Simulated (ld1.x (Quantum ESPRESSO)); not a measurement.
# Gd: ultrasoft pseudisation with PBEsol, scalar-relativistic reference atom.

| Property | Result |
| --- | --- |
| Element | gadolinium |
| Generator | ld1.x (Quantum ESPRESSO) 7.5 |
| Type | ultrasoft |
| Functional | PBEsol |
| Relativity | scalar-relativistic |
| Frozen core | [Kr] 4d10 4f7 |
| Valence charge | 11 |
| Reference configuration | 5s2 5p6 5d1 6s1.5 6p0 (charge +0.5) |
| Partial waves | 5s (bound): rcut 2.00, rcutus 2.20 bohr; 6s (bound): rcut 2.00, rcutus 2.20 bohr; 5p (bound): rcut 2.05, rcutus 2.20 bohr; 6p (bound, empty): rcut 2.05, rcutus 2.20 bohr; 5d (bound): rcut 2.35, rcutus 2.55 bohr; 5d channel at 0.5 Ry: rcut 2.35, rcutus 2.55 bohr; 5f channel at 0.5 Ry: rcut 1.65, rcutus 2.05 bohr |
| Local potential | all-electron potential smoothed inside 2.40 bohr (lloc = -1) |
| Core correction | none |
| Augmentation charge | PSQ, inside the norm-conserving radii |

All-electron outer shells of the reference configuration (PBEsol, scalar-relativistic, ld1.x):

```
shell  level (eV)  outermost node (bohr)  outermost maximum (bohr)
   5s      -52.80                   0.65                      1.20
   5p      -30.30                   0.70                      1.35
   4f      -11.76                      –                      0.56
   6s       -6.65                   1.60                      3.29
   5d       -5.37                   0.79                      1.95
   6p       -3.43                   1.91                      4.28
```

Task: Is the overlap operator S = 1 + Σ q|β⟩⟨β| positive definite (Bessel basis up to 400 Ry)?

Result: No: its lowest eigenvalue is -290261.399, in the p channel, so the generalised eigenproblem breaks down once the basis is large enough.

Its largest configuration-test error is -1.1 meV (5s2 5p6 5d1 6s1 6p0). Test run stopped at test 3 of 7 (negative rho).

The ghost test of this file was not conclusive. Its overlap operator is not positive definite in a basis up to 400 Ry (lowest eigenvalue p -290261.40), so the file is unfit for use: the generalised eigenproblem breaks down once the basis is large enough, and its test numbers describe a broken file.

The calculation behind this took 3.4 s (wall time) on one thread (processor not recorded).
